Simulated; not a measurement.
`[Cl][GeH2][SeH]` + `OC(F)([SiH3])CF` → `OC(F)([SiH3])[SeH]` + `F[CH2][GeH2][Cl]`  (redistribution)

Gas-phase electronic energies from the program, PBE0-D4/def2-TZVP geometries. CCSD(T)/CBS is the MP2 limit (def2-TZVPP, def2-QZVPP) plus CCSD(T) − MP2 in def2-TZVPP, frozen cores. Functionals use def2-TZVPP. For Ge, Se outer-core shells are correlated without core-valence functions, which leaves a few kJ/mol of doubt a bond. Scalar relativity is left out up to krypton. One conformer a species, not always the lowest.

`[Cl][GeH2][SeH]`:

Cartesian coordinates in Å:
```
Cl -0.951 -1.805 -1.311
Ge -0.471 -0.210 0.046
Se 1.722 0.410 -0.519
H -1.474 0.924 -0.202
H -0.565 -0.774 1.470
H 1.738 1.456 0.515
```

`OC(F)([SiH3])CF`:

Z-matrix (Å, degrees):
```
C
F 1 1.404
Si 1 1.922 2 106.8
O 1 1.374 2 109.2 3 116.8
C 1 1.513 2 106.8 3 -122.5
H 3 1.485 1 108.3 2 -61.3
H 3 1.484 1 109.1 2 179.4
H 3 1.480 1 107.7 2 58.6
H 4 0.967 1 108.1 2 75.5
F 5 1.385 1 109.2 2 -73.1
H 5 1.094 1 110.3 2 168.7
H 5 1.091 1 110.7 2 46.3
```

`OC(F)([SiH3])[SeH]`:

Z-matrix (Å, degrees):
```
C
F 1 1.386
Si 1 1.913 2 108.5
O 1 1.376 2 109.5 3 126.2
Se 1 1.971 2 109.3 3 -120.7
H 3 1.481 1 108.7 2 -179.5
H 3 1.491 1 107.5 2 61.9
H 3 1.482 1 109.2 2 -57.7
H 4 0.964 1 109.1 2 -71.6
H 5 1.468 1 92.8 2 56.8
```

`F[CH2][GeH2][Cl]`:

```xyz
8

F     1.126   -1.619    0.023
C     1.014   -0.250    0.154
Ge   -0.814    0.341   -0.275
Cl   -2.101   -0.278    1.339
H     1.265    0.028    1.181
H     1.728    0.227   -0.526
H    -0.880    1.874   -0.342
H    -1.338   -0.322   -1.554
```

| level | ΔE (kJ/mol) |
| --- | --- |
| PBE | 107.4 |
| MP2/def2-TZVPP | 115.0 |
| SCS-MP2/def2-QZVPP | 115.0 |
| HF/CBS(def2) | 138.1 |

Question: What does CCSD(T)/CBS give? (An estimate is asked.)

Answer: The calculation gave: +115.0 kJ/mol. The listed levels differ from it by -7.6, 0.0, 0.0, 23.1 kJ/mol.

Largest T1 diagnostic among the species: 0.012.

In def2-TZVPP, CCSD(T) changes the Hartree–Fock value by −23.5 kJ/mol (the triples alone add −3.6 kJ/mol) and MP2 changes it by −23.7 kJ/mol. From PBE to PBE0 (25 % exact exchange), in def2-TZVPP and without D4, ΔE moves by +10.7 kJ/mol.

CCSD(T)/CBS has its own doubt, a few kJ/mol and more with outer-core shells, so smaller differences from it don't rank the levels.

Wall-clock times of runs on species here (6 to 12 atoms): PBE0-D4/def2-TZVPP single point (4 runs), 2.6 to 3.8 s each on 2 to 4 threads; MP2/def2-QZVPP single point (3 runs), 17 to 29 s each on 4 threads; PBE0-D4/def2-TZVP relaxation (4 runs), 19 to 42 s each on 2 to 4 threads; CCSD(T)/def2-QZVPP single point, 32 s on one NVIDIA H100 GPU, with 2 threads; CCSD(T)/def2-TZVPP single point (4 runs), 39 s to 6.1 min each on 2 to 4 threads, plus one NVIDIA H100 GPU for one of the runs; PBE0-D4/def2-TZVP vibrational analysis (2 runs), 2.7 to 2.8 min each on 2 to 4 threads. They ran on various AMD EPYC and Arm Neoverse processors (where recorded). Some hosts and some GPUs were shared, so the times are rough. The program was a development build.
